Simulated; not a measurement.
Values are calculated unless marked as measured or tabulated.
The chlorine ion Cl2+, configuration [Ne] 3s2 3p3. Code: a radial shooting solver on a logarithmic mesh with Libxc functionals. Model: Dirac Kohn-Sham, B86b exchange with PBE correlation, spin-unpolarised, spherical densities, finite nucleus; open shells fill j = l - 1/2 first; Fermi nuclear charge, rms radius 3.3654 fm.

Spin-orbit splittings of the eigenvalues, e(l+1/2) - e(l-1/2), with zeta = 2 splitting/(2l+1) and mean radii in bohr:

shell,occ.,splitting (eV),zeta (eV),<r> j=l-1/2,<r> j=l+1/2
2p,6,1.703,1.135,0.4046,0.4070
3p,3,0.1631,0.1087,1.598,1.604
3d,0,0.007596,0.003038,2.175,2.177

Timing: the run behind this needed 0.08 s on one thread (processor not recorded).
